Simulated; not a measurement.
Values are calculated unless marked as measured or tabulated.
Species: neutral lithium. Configuration: [He] 2s1 (the NIST ground configuration).

Level of theory: Dirac Kohn-Sham, PBE, spin-unpolarised, spherical densities, point nucleus (a radial shooting solver on a logarithmic mesh with Libxc functionals).

Energy parts (eV):
| part | energy |
|---|---|
| total | -202.785 |
| kinetic | 201.483 |
| electron-nucleus | -465.364 |
| Hartree | 109.724 |
| exchange-correlation | -48.627 |

Orbitals (lengths in bohr, moments of r in powers of bohr; r(max) is where P^2 peaks):
orbital,occ.,eigenvalue (eV),r(max),<r>
1s1/2,2,-51.8544,0.3610,0.5819
2s1/2,1,-2.8742,3.133,3.907

The highest occupied level is 2s1/2 at -2.874 eV. For comparison, the ionisation energy in NIST's Atomic Spectra Database is 5.392 eV (measured). In exact Kohn-Sham theory the highest level is minus the ionisation energy, but local and semilocal functionals leave it too shallow, through self-interaction and a potential that decays too fast; potentials with the right tail come closer. Summed over all electrons, <r^2> = 19.13 bohr^2, which gives a Langevin (diamagnetic) susceptibility term of -15.2 x 10^-6 cm^3/mol. The density falls to 0.001 e/bohr^3 at r = 4.16 bohr.

Beside tabulated values, note that spin-unpolarised runs miss the spin-polarisation part of the exchange energy of open shells.

Timing: the run behind this took 0.05 s of wall time on one thread (processor not recorded).
